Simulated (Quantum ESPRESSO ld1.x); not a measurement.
The numbers below are computed, except where a source is named.
The mendelevium ion Md4+, 97 electrons, occupied as [Rn] 5f10 6f1 (not the ground configuration). Code: ld1.x of Quantum ESPRESSO 7.5. Model: Dirac Kohn-Sham, LDA (Slater exchange, Perdew-Zunger correlation), spin-unpolarised, spherical densities, point nucleus; open shells fill j = l - 1/2 first.

X-ray form factor f0, the Fourier transform of the density (f0(0) = 97):

sin(theta)/lambda (1/angstrom),f0 (electrons)
0.05,96.019
0.1,93.418
0.15,89.828
0.2,85.679
0.25,81.237
0.3,76.734
0.4,68.292
0.5,61.160
0.6,55.312
0.8,46.353
1,39.728
1.25,33.424
1.5,28.397
2,20.777

Run time: the calculation behind this took 0.82 s on one thread (processor not recorded).
